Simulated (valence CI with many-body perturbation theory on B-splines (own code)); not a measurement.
E1 line list for Ac⁸¹⁺

Level of theory: relativistic CI+MBPT: six valence electrons over a frozen Dirac-Fock core [He], a basis of 9 s, 9 p, 8 d, 6 f, 3 g, 1 h functions for each j, with the one-electron correlation potential Σ1, the two-electron term Σ2, the three-electron term Σ3, Breit, model QED; selected CI, second order for the rest, scaled by the run's own slope (own B-spline code, finite nucleus).

The last digits are not significant, and no measured levels were compared; by estimate large intervals hold to a few tenths of a per cent, small ones and those within an open d or f shell to about a per cent. Among the levels kept, up to 1900 cm⁻¹ of a level comes from second order outside the variational space, and about a tenth of that is noise between levels of different J, which matters for small intervals.

Lines 201 to 229 of 229 in falling wavelength, among levels below 134700 × 10³ cm⁻¹, chosen from the strongest by gf and those to the six lowest levels. Wavelengths and rates use the calculated energies. Electric multipoles are in the length gauge with retardation, E1 and E2 with the static RPA response of the core. Weak lines are less certain than strong ones. Lines between different terms over intervals too small for the method are left out, as are lines whose strength nearly cancels. The highest levels of a list are the least certain.

Levels are named by their leading jj configuration (3d3/2^4 stands for four electrons in 3d with j = 3/2), which in mixed levels can hold well under half, so a name can repeat and another be missing. Letters in brackets count levels of one name in rising energy.

```tsv
λ vac (nm)	Upper	Lower	A (s⁻¹)	S (a.u.) with core polarisation	S without
0.09369	(2s 2p1/2^2 2p3/2^2 3p1/2) J=1 [a]	(2s^2 2p1/2 2p3/2^3) J=2	1.10e+11	1.34e-07	1.34e-07
0.09368	(2s 2p1/2^2 2p3/2^2 3p1/2) J=1 [b]	(2s^2 2p1/2 2p3/2^3) J=2	9.18e+10	1.12e-07	1.12e-07
0.09367	(2s 2p1/2^2 2p3/2^2 3p1/2) J=2 [b]	(2s^2 2p1/2 2p3/2^3) J=2	6.28e+11	1.27e-06	1.27e-06
0.09356	(2s 2p1/2^2 2p3/2^2 3p1/2) J=1 [a]	(2s^2 2p1/2 2p3/2^3) J=1	3.10e+10	3.76e-08	3.75e-08
0.09355	(2s 2p1/2^2 2p3/2^2 3p1/2) J=1 [b]	(2s^2 2p1/2 2p3/2^3) J=1	1.73e+11	2.10e-07	2.10e-07
0.09355	(2s 2p1/2^2 2p3/2^2 3p1/2) J=0	(2s^2 2p1/2 2p3/2^3) J=1	1.44e+12	5.82e-07	5.82e-07
0.09355	(2s 2p1/2^2 2p3/2^2 3p1/2) J=2 [b]	(2s^2 2p1/2 2p3/2^3) J=1	2.00e+11	4.03e-07	4.03e-07
0.09054	(2s^2 2p1/2^2 2p3/2 3d3/2) J=1	(2s^2 2p1/2^2 2p3/2^2) J=0	3.15e+14	3.46e-04	3.46e-04
0.09011	(2s^2 2p1/2^2 2p3/2 3d3/2) J=2	(2s^2 2p1/2^2 2p3/2^2) J=2	3.46e+14	6.25e-04	6.26e-04
0.09005	(2s^2 2p1/2^2 2p3/2 3d3/2) J=3	(2s^2 2p1/2^2 2p3/2^2) J=2	1.14e+14	2.89e-04	2.89e-04
0.09001	(2s^2 2p1/2^2 2p3/2 3d3/2) J=1	(2s^2 2p1/2^2 2p3/2^2) J=2	5.78e+14	6.25e-04	6.25e-04
0.08884	(2s^2 2p1/2^2 2p3/2 3d5/2) J=1	(2s^2 2p1/2^2 2p3/2^2) J=0	3.09e+15	3.20e-03	3.20e-03
0.08855	(2s^2 2p1/2^2 2p3/2 3d5/2) J=2	(2s^2 2p1/2^2 2p3/2^2) J=2	2.22e+15	3.81e-03	3.81e-03
0.08844	(2s^2 2p1/2^2 2p3/2 3d5/2) J=3	(2s^2 2p1/2^2 2p3/2^2) J=2	5.00e+15	1.20e-02	1.20e-02
0.08832	(2s^2 2p1/2^2 2p3/2 3d5/2) J=1	(2s^2 2p1/2^2 2p3/2^2) J=2	2.88e+14	2.94e-04	2.94e-04
0.07872	(2s^2 2p1/2 2p3/2^2 3s) J=1 [a]	(2s^2 2p1/2^2 2p3/2^2) J=0	2.06e+11	1.49e-07	1.49e-07
0.07839	(2s^2 2p1/2 2p3/2^2 3s) J=2 [a]	(2s^2 2p1/2^2 2p3/2^2) J=2	5.24e+13	6.23e-05	6.21e-05
0.07832	(2s^2 2p1/2 2p3/2^2 3s) J=1 [a]	(2s^2 2p1/2^2 2p3/2^2) J=2	1.11e+14	7.89e-05	7.87e-05
0.07829	(2s^2 2p1/2 2p3/2^2 3s) J=1 [b]	(2s^2 2p1/2^2 2p3/2^2) J=0	1.07e+14	7.63e-05	7.61e-05
0.07828	(2s^2 2p1/2 2p3/2^2 3s) J=3	(2s^2 2p1/2^2 2p3/2^2) J=2	1.05e+14	1.73e-04	1.73e-04
0.07822	(2s^2 2p1/2 2p3/2^2 3s) J=2 [b]	(2s^2 2p1/2^2 2p3/2^2) J=2	5.60e+13	6.62e-05	6.60e-05
0.07789	(2s^2 2p1/2 2p3/2^2 3s) J=1 [b]	(2s^2 2p1/2^2 2p3/2^2) J=2	2.39e+11	1.67e-07	1.67e-07
0.07530	(2s 2p1/2^2 2p3/2^2 3p1/2) J=3	(2s^2 2p1/2^2 2p3/2^2) J=2	1.12e+15	1.66e-03	1.66e-03
0.07530	(2s 2p1/2^2 2p3/2^2 3p1/2) J=2 [a]	(2s^2 2p1/2^2 2p3/2^2) J=2	4.57e+14	4.81e-04	4.81e-04
0.07504	(2s 2p1/2^2 2p3/2^2 3p1/2) J=1 [a]	(2s^2 2p1/2^2 2p3/2^2) J=0	1.13e+15	7.07e-04	7.07e-04
0.07503	(2s 2p1/2^2 2p3/2^2 3p1/2) J=1 [b]	(2s^2 2p1/2^2 2p3/2^2) J=0	1.95e+12	1.22e-06	1.22e-06
0.07467	(2s 2p1/2^2 2p3/2^2 3p1/2) J=1 [a]	(2s^2 2p1/2^2 2p3/2^2) J=2	7.78e+11	4.80e-07	4.79e-07
0.07466	(2s 2p1/2^2 2p3/2^2 3p1/2) J=1 [b]	(2s^2 2p1/2^2 2p3/2^2) J=2	1.15e+15	7.09e-04	7.08e-04
0.07466	(2s 2p1/2^2 2p3/2^2 3p1/2) J=2 [b]	(2s^2 2p1/2^2 2p3/2^2) J=2	6.84e+14	7.02e-04	7.02e-04
```

Timing: the run behind this took 4 min of wall time on one thread of Intel Xeon at 2.3 GHz. The host was shared with other jobs.
